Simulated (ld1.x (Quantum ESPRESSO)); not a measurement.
## PBE ultrasoft dataset for oxygen (O), non-relativistic all-electron reference.

* Element: oxygen (O)
* Generator: ld1.x (Quantum ESPRESSO) 7.5
* Type: ultrasoft
* Functional: PBE
* Relativity: non-relativistic
* Frozen core: [He]
* Valence charge: 6
* Reference configuration: 2s1.75 2p4.25
* Partial waves: 2s (bound): rcut 0.80, rcutus 0.95 bohr; 2s channel at -1.1 Ry: rcut 0.80, rcutus 0.95 bohr; 2p (bound): rcut 1.45, rcutus 1.90 bohr; 2p channel at 0.05 Ry: rcut 1.45, rcutus 1.90 bohr; 3d channel at -0.05 Ry: rcut 1.20, rcutus 1.35 bohr; 3d channel at 1.9 Ry: rcut 1.20, rcutus 1.35 bohr
* Local potential: all-electron potential smoothed inside 1.15 bohr (lloc = -1)
* Core correction: none
* Augmentation charge: built from norm-conserving waves at rcut, not smoothed further

Q: Does the generator finish with these settings?

A: Yes, a potential is produced and its reference levels are reproduced.

Q: Estimate the cutoffs (Ry, on a coarse ladder) from which the occupation-weighted sum of valence levels, in a spherical-Bessel basis at the reference potential, stays within 10 and 1 mRy of its value at 400 Ry.

A: 21 Ry and 35 Ry.

Q: Does the potential have ghost states?

A: No extra level below or beside the all-electron valence levels (s, p, d, f tested).

Q: Is the overlap operator S = 1 + Σ q|β⟩⟨β| positive definite (Bessel basis up to 400 Ry)?

A: Yes: its lowest eigenvalue is 0.53 (s channel).

Q: Tests: 2s2 2p4; 2s2 2p3; 2s2 2p2; 2s2 2p1; 2s0 2p6; 2s2 2p0; 2s2 2p3.5. Which has the largest error in its energy relative to the reference configuration, and how large is it?

A: 2s2 2p0, with +2159 meV (all-electron minus pseudo) on +177.09 eV.

Timing: the calculation behind this took 1.2 s (wall time) on one thread (processor not recorded).
